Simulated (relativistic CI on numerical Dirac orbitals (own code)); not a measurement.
# Rg⁸³⁺: q coefficients and field-shift factors

Computed by Dirac-Coulomb-Breit CI, separate exchange-only KLI orbitals for each configuration, derivatives by finite differences, unscaled Slater integrals, QED left out (own radial code, finite nucleus).

Configurations in the expansion (outside the closed core [Ne] 3s2): 3p6.3d10, 3p6.3d9.4s, 3p6.3d9.4p, 3p6.3d9.4d, 3p5.3d10.4s, 3p6.3d9.4f, 3p6.3d8.4s2, 3p5.3d10.4p. Levels of other configurations are missing.

With x = (α/α₀)² − 1 an excitation energy changes as ω = ω₀ + qx; K = 2q/ω₀ is the relative enhancement. Terms are leading LS components, so labels can repeat. The field-shift factor is F = δν/δ⟨r²⟩ for the transition from the lowest level.

Lowest level 3p6.3d10 1S_0.

| Level | ω₀ (cm⁻¹) | q (cm⁻¹) | F (GHz/fm²) |
| --- | --- | --- | --- |
| 3p6.3d9.4s 3D_3 | 31306506 | -1.606e+07 | 112000 |
| 3p6.3d9.4s 1D_2 | 31338537 | -1.604e+07 | 112000 |
| 3p6.3d9.4p 3P°_2 | 32984349 | -1.571e+07 | 27200 |
| 3p6.3d9.4p 3F°_3 | 32996264 | -1.572e+07 | 27100 |
| 3p6.3d9.4s 3D_1 | 34977865 | -1.223e+07 | 113000 |
| 3p6.3d9.4s 3D_2 | 34993791 | -1.222e+07 | 113000 |
| 3p6.3d9.4p 3F°_2 | 36645963 | -1.19e+07 | 28100 |
| 3p6.3d9.4p 3D°_1 | 36707323 | -1.186e+07 | 28100 |
| 3p5.3d10.4s 3P°_2 | 40375939 | -9.055e+06 | 82600 |
| 3p5.3d10.4s 1P°_1 | 40398232 | -8.466e+06 | 75300 |
| 3p6.3d9.4p 3F°_4 | 40571107 | -2.658e+06 | 3520 |
| 3p6.3d9.4p 3D°_3 | 40645466 | -2.647e+06 | 3520 |
| 3p6.3d9.4p 1D°_2 | 40692459 | -5.22e+06 | 34500 |

At this charge energies of transitions that change n are usually good to better than 1 %, and those within a shell (Δn = 0) to a few per cent.

Problem. Which transition from the lowest level has the largest |K|?

Solution. 3p6.3d9.4s 3D_3 at 31306506 cm⁻¹, K = -1.03.
